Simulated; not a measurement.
Consider the ligand exchange at the Si–C bond: `C[CH]([AlH2])[SiH2]Cl` + `N[SiH2][SiH3]` → `[SiH3][SiH2]N[SiH2]Cl` + `C[CH2][AlH2]`.

Computed with an electronic-structure code on PBE0-D4/def2-TZVP structures; ΔE is electronic, products minus reactants. CCSD(T)/CBS adds triple-zeta CCSD(T) − MP2 to the extrapolated MP2 energy (def2 sets, frozen cores). This one scheme is used for every species. DFT in def2-TZVPP. B3LYP here is the variant with VWN-RPA as its local correlation; programs differ in this. One conformer a species, not always the lowest. Close contacts that the SMILES don't draw, and that count in the energies: Cl···Al 2.56 Å in `C[CH]([AlH2])[SiH2]Cl`.

`C[CH]([AlH2])[SiH2]Cl`:

Z-matrix (Å, degrees):
```
Al
C 1 2.012
Cl 1 2.556 2 83.9
Si 1 2.878 2 39.2 3 -13.5
H 1 1.588 2 118.0 3 -98.9
H 1 1.587 2 116.4 3 100.9
C 2 1.535 1 112.9 3 -107.4
H 2 1.095 1 109.8 3 126.9
H 4 1.481 1 112.2 2 -105.8
H 4 1.484 1 136.2 2 84.8
H 7 1.094 2 112.7 1 176.0
H 7 1.093 2 111.2 1 -63.5
H 7 1.094 2 111.6 1 55.2
```

`N[SiH2][SiH3]`:

Z-matrix (Å, degrees):
```
Si
Si 1 2.341
N 1 1.724 2 108.6
H 1 1.497 2 108.1 3 -126.1
H 1 1.488 2 110.7 3 117.7
H 2 1.489 1 110.3 3 173.7
H 2 1.491 1 110.1 3 54.6
H 2 1.488 1 111.4 3 -65.4
H 3 1.008 1 119.6 2 167.4
H 3 1.007 1 119.6 2 -50.6
```

`[SiH3][SiH2]N[SiH2]Cl`:

Z-matrix (Å, degrees):
```
Si
Si 1 2.343
H 1 1.487 2 111.4
H 1 1.487 2 111.6 3 122.3
H 1 1.489 2 107.0 3 -118.8
N 2 1.740 1 110.9 3 -58.5
H 2 1.490 1 109.7 3 -179.6
H 2 1.491 1 108.7 3 64.1
Si 6 1.706 2 127.6 1 14.6
H 6 1.012 2 115.5 1 -179.4
Cl 9 2.064 6 113.5 2 81.0
H 9 1.479 6 108.5 2 -36.6
H 9 1.479 6 109.7 2 -160.3
```

`C[CH2][AlH2]`:

Cartesian coordinates in Å:
```
C -1.245 -0.475 0.045
C -0.031 0.177 -0.614
Al 1.559 0.424 0.502
H -2.087 -0.576 -0.646
H -1.597 0.103 0.903
H -1.012 -1.477 0.418
H -0.299 1.163 -1.019
H 0.278 -0.396 -1.500
H 2.867 1.085 -0.119
H 1.566 -0.028 2.029
```

(1) Is it downhill or uphill in electronic energy at CCSD(T)/CBS, and by how much? (An estimate is asked.)

(2) What do these levels give: PBE-D4, B3LYP-D4, B2PLYP, r2SCAN, PBE0, MP2/def2-TZVPP, CCSD/def2-TZVPP, HF/def2-QZVPP, MP2/def2-QZVPP, SCS-MP2/def2-QZVPP, MP2/CBS(def2), CCSD/CBS(def2)? (Best estimate.)

Largest T1 diagnostic among the species: 0.011.

Answers

(1) The program gave: Downhill: ΔE = -37.8 kJ/mol.

(2) The program gave: PBE-D4 -26.7, B3LYP-D4 -43.3, B2PLYP -42.8, r2SCAN -32.3, PBE0 -30.6, MP2/def2-TZVPP -36.5, CCSD/def2-TZVPP -42.1, HF/def2-QZVPP -62.4, MP2/def2-QZVPP -36.6, SCS-MP2/def2-QZVPP -41.9, MP2/CBS(def2) -36.2, CCSD/CBS(def2) -41.8 kJ/mol.

From PBE to PBE0 (25 % exact exchange), in def2-TZVPP and without D4, ΔE moves by −3.1 kJ/mol. In def2-TZVPP, CCSD(T) changes the Hartree–Fock value by +23.6 kJ/mol (the triples alone add +4.1 kJ/mol) and MP2 changes it by +25.1 kJ/mol.

Wall times of runs on species here (10 to 13 atoms): PBE-D4/def2-TZVPP single point (4 runs), 1.7 to 6 s each on 2 to 4 threads; PBE0-D4/def2-TZVPP single point (4 runs), 1.5 to 8 s each on 2 to 4 threads; CCSD(T)/def2-QZVPP single point, 20 s on one NVIDIA H100 GPU, with 2 threads; MP2/def2-QZVPP single point (3 runs), 12 to 43 s each on 2 to 4 threads; CCSD(T)/def2-TZVPP single point (4 runs), 6.5 s to 8.8 min each on 2 to 4 threads, plus one NVIDIA H100 GPU for one of the runs; PBE0-D4/def2-TZVP vibrational analysis (2 runs), 58 s to 6.3 min each on 2 to 4 threads. The processor was Arm Neoverse V2 (where recorded). Some hosts and some GPUs were shared with other jobs. The program was a development build.
